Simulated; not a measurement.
C$_{6}$H$_{13}$, charge +1, singlet, geometry from GFN2-xTB (a state made from the parent by changing its charge); MP2/def2-SVP.

The input:
Input:
```yaml
crystal:
  periodic: [false, false, false]
  atoms:
    - {symbol: C, position_ang: [-2.94927901, 0.26420603, -0.04407592]}
    - {symbol: C, position_ang: [-1.71896567, -0.55657957, -0.41039254]}
    - {symbol: C, position_ang: [-0.44462500, -0.04835749, 0.00612175]}
    - {symbol: C, position_ang: [0.72860557, -0.83729902, 0.22493308]}
    - {symbol: C, position_ang: [2.10030586, -0.22342099, -0.13200974]}
    - {symbol: C, position_ang: [2.29487662, 1.21418713, 0.32233409]}
    - {symbol: H, position_ang: [-3.15390196, 0.16907799, 1.01963996]}
    - {symbol: H, position_ang: [-2.81384841, 1.31732401, -0.27534581]}
    - {symbol: H, position_ang: [-3.81794084, -0.09758623, -0.58543955]}
    - {symbol: H, position_ang: [-1.84522700, -1.62507805, -0.20465902]}
    - {symbol: H, position_ang: [-1.60809313, -0.50184246, -1.51500375]}
    - {symbol: H, position_ang: [-0.36408382, 1.02370447, 0.17065270]}
    - {symbol: H, position_ang: [0.72888414, -0.89740958, 1.33245024]}
    - {symbol: H, position_ang: [0.63450917, -1.86328353, -0.14143623]}
    - {symbol: H, position_ang: [2.21079635, -0.28546585, -1.21649530]}
    - {symbol: H, position_ang: [2.87125251, -0.85353746, 0.31102804]}
    - {symbol: H, position_ang: [1.66784948, 1.90709255, -0.23283176]}
    - {symbol: H, position_ang: [2.09655113, 1.32644675, 1.38563261]}
    - {symbol: H, position_ang: [3.32774218, 1.50414099, 0.15034367]}
basis:
  gaussian:
    orbitals: def2-SVP
total_charge: 1
magnetization: {spin_polarized: false}
correlation: {method: mp2, electrons: outside_noble_gas}
accuracy: high
```

The log (banner, timings and long lists left out):

```
Functional definition: HF
3825 factors; integrals over basis functions are off by at most 2.7e-8 eV
mean field evaluation 1: about -6371.0489 eV, gradient 4.3e1 eV
mean field evaluation 2: about -6371.0560 eV, gradient 4.3e1 eV
mean field evaluation 4: about -6376.2316 eV, gradient 4.0e0 eV
mean field evaluation 8: about -6376.3019 eV, gradient 6.8e-2 eV
mean field -6376.30194143 eV, -234.3247743349 hartree, gradient 1.5e-8 eV, S^2 0.000000; 0 other end points of the search recorded, 0 dependent functions left out
6 core orbitals not correlated
reference -6376.30194143 eV, -234.3247743349 hartree; 18, 18 occupied and 125, 125 virtual orbitals, 3825 factors
second order -22.56644597 eV of doubles, -0.00000000 eV of singles
Total energy: -6398.86838740 eV, -235.1540759281 hartree
```
